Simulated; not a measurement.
A set of 12 reactions (atomization), with CCSD(T)/CBS values in kJ/mol:

```tsv
reaction	ΔE
`CC[S][GaH2]` → 2 C• + Ga• + 7 H• + S•	3687.4
`CC(C)(N)O` → 3 C• + 9 H• + N• + O•	5359.4
`F[Si](F)[SiH3]`• → 2 F• + 3 H• + 2 Si•	2330.6
`B[SiH](F)BO` → 2 B• + F• + 5 H• + O• + Si•	3594.2
`[BH2][SnH2][AlH][CH3]` → Al• + B• + C• + 8 H• + Sn•	3550.9
`[GeH3][CH]1C[SiH2]1` → 2 C• + Ge• + 8 H• + Si•	3974.8
`B[Se][GeH2][NH2]` → B• + Ge• + 6 H• + N• + Se•	3094.2
`Cc1ccc(C(C)(C)C)cc1` → 11 C• + 16 H•	11889.6
`ClC[SiH]1CC1` → 3 C• + Cl• + 7 H• + Si•	4368.8
`CC([SiH3])S` → 2 C• + 8 H• + S• + Si•	4097.6
`C#[C][Ge]([F])([F])[C]#C` → 4 C• + 2 F• + Ge• + 2 H•	4051.1
`[CH3][GeH2][SiH2]N` → C• + Ge• + 9 H• + N• + Si•	4215.7
```

Calculated with an electronic-structure code (gas phase, PBE0-D4/def2-TZVP geometries, no zero-point term in ΔE). CCSD(T)/CBS is the MP2 limit (def2-TZVPP, def2-QZVPP) plus CCSD(T) − MP2 in def2-TZVPP, frozen cores. This one scheme is used for every species, atoms too. For atomizations the MP2-based limit and the directly extrapolated one differ by several kJ/mol either way, and by 10 to 25 for some Ge, Se and Sn compounds, so smaller differences from it don't rank the levels. DFT in def2-TZVPP. HSE06 is defined as in plane-wave codes. No spin–orbit coupling; open shells (•) take unrestricted orbitals. Spin–orbit coupling would lower the free atoms: a little for Al, B, C, Cl, F, O, S, Si; clearly for Ga, Ge, Se; strongly for Sn. Elements past krypton have def2 core potentials. For Ga, Ge, Se, Sn outer-core shells are correlated without core-valence functions, so the limit isn't a true one: a few kJ/mol of doubt a bond, and 10 to 20 or more in all where bonds break to atoms. Scalar relativity is left out up to krypton. One conformer a species, not always the lowest.

(1) Give the mean, mean absolute and largest difference (level minus CCSD(T)/CBS, kJ/mol) for: revPBE-D4, r2SCAN-D4, r2SCAN0-D4, HSE06-D4, BHLYP-D4, CAM-B3LYP-D4, B2PLYP, r2SCANh, r2SCAN0, HSE06, MP2/def2-TZVPP, SCS-MP2/def2-TZVPP, CCSD/def2-TZVPP, SCS-MP2/def2-QZVPP. (An estimate is asked.)

The largest T1 diagnostic in the set is 0.018, for Al• (customary mark 0.045).

CCSD(T)/CBS is a level of theory with its own doubt, and the functionals carry their triple-zeta basis error, so these figures describe this set and don't rank the functionals.

Answers

(1) The program gave:
```
             level    mean  mean absolute  largest
         revPBE-D4   -33.9           47.1    -85.4
         r2SCAN-D4    11.6           16.2     80.6
        r2SCAN0-D4   -44.5           44.5   -112.8
          HSE06-D4     8.3           31.7    182.2
          BHLYP-D4  -114.4          114.4   -260.0
      CAM-B3LYP-D4    11.1           15.3     72.0
            B2PLYP   -52.5           52.5    -82.4
           r2SCANh   -19.1           20.7    -50.3
           r2SCAN0   -52.7           52.7   -119.1
             HSE06   -13.3           36.4    121.0
    MP2/def2-TZVPP   -50.0           64.2   -114.1
SCS-MP2/def2-TZVPP   -66.6           66.6   -134.8
   CCSD/def2-TZVPP  -169.8          169.8   -431.8
SCS-MP2/def2-QZVPP     4.6           17.0     63.9
```

Wall times of runs on species here (7 to 27 atoms): revPBE-D4/def2-TZVPP single point (12 runs), 0.85 to 3.9 s each on 4 threads, plus one NVIDIA H100 GPU for one of the runs; PBE0-D4/def2-TZVPP single point (12 runs), 1.3 to 5.5 s each on 4 threads, plus one NVIDIA H100 GPU for one of the runs; CAM-B3LYP-D4/def2-TZVPP single point (12 runs), 1.5 to 5.5 s each on 4 threads, plus one NVIDIA H100 GPU for one of the runs; r2SCAN0-D4/def2-TZVPP single point (12 runs), 1.9 to 8.5 s each on 4 threads, plus one NVIDIA H100 GPU for one of the runs; PBE0-D4/def2-TZVP relaxation (12 runs), 9 to 93 s each on 4 threads, plus one NVIDIA H100 GPU for one of the runs; PBE0-D4/def2-TZVP vibrational analysis (11 runs), 60 s to 3.7 min each on 4 threads. They ran on various AMD EPYC, Arm Neoverse and Intel Xeon processors. The hosts and some GPUs were shared, so the times are rough. The program was a development build.
